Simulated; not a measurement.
Reactions of C8H18 (`CCCCCCCC`).

Program: an electronic-structure code. Geometries: PBE0-D4/def2-TZVP. ΔE: electronic, gas phase. CBS: MP2 limit from def2 TZ/QZ plus the TZ coupled-cluster correction, frozen cores. This one scheme is used for every species, atoms too. Functionals use def2-TZVPP. No spin–orbit coupling; open shells (•) take unrestricted orbitals. Spin–orbit coupling would lower the free atoms: a little for C. Scalar relativity is left out up to krypton. One conformer a species, not always the lowest.

```
                                           reaction  CCSD(T)/CBS(def2) (kcal/mol)
                      `CCCCCCCC` → `CC(C)C(C)C(C)C`                           0.0
                  `CCCCCCCC` + H₂ → `CCCCCCC` + CH₄                         -16.3
                          `CCCCCCCC` → 8 C• + 18 H•                             ?
                `CCCCCCCC` + H₂S → `CCCCCCCS` + CH₄                           0.5
`CCCCCCCC` + `N#C[SiH3]` → `CC[SiH2]C#N` + `CCCCCC`                          -8.8
                        `CCCCCCCC` → `CCC(C)CC(C)C`                             ?
   `CCCCCCCC` + `[ZnH2]` → `CC[CH2][ZnH]` + `CCCCC`                          -3.4
                  `CCCCCCCC` + H₂ → `CCCCCC` + `CC`                             ?
            `CCCCCCCC` + `OCF` → `CCCOCF` + `CCCCC`                           8.1
                      `CCCCCCCC` → `CC(C)CC(C)(C)C`                          -2.3
```

Fill in the missing values. (Best estimate.)

Computed: `CCCCCCCC` → 8 C• + 18 H•: +2478.0 kcal/mol; `CCCCCCCC` → `CCC(C)CC(C)C`: -2.4 kcal/mol; `CCCCCCCC` + H₂ → `CCCCCC` + `CC`: -13.4 kcal/mol.

Largest T1 diagnostic: 0.016, for `[ZnH2]`.

Wall-clock times of runs on species here (2 to 26 atoms): PBE0-D4/def2-TZVPP single point (18 runs), 0.05 to 8.5 s each on 2 to 6 threads, plus one NVIDIA H100 GPU for 9 of the runs; CCSD(T)/def2-TZVPP single point (16 runs), 0.1 s to 4.1 min each on 2 to 6 threads, plus one NVIDIA H100 GPU for 9 of the runs. They ran on various AMD EPYC and Arm Neoverse processors (where recorded). Some hosts and some GPUs were shared, so the times are rough. The program was a development build.
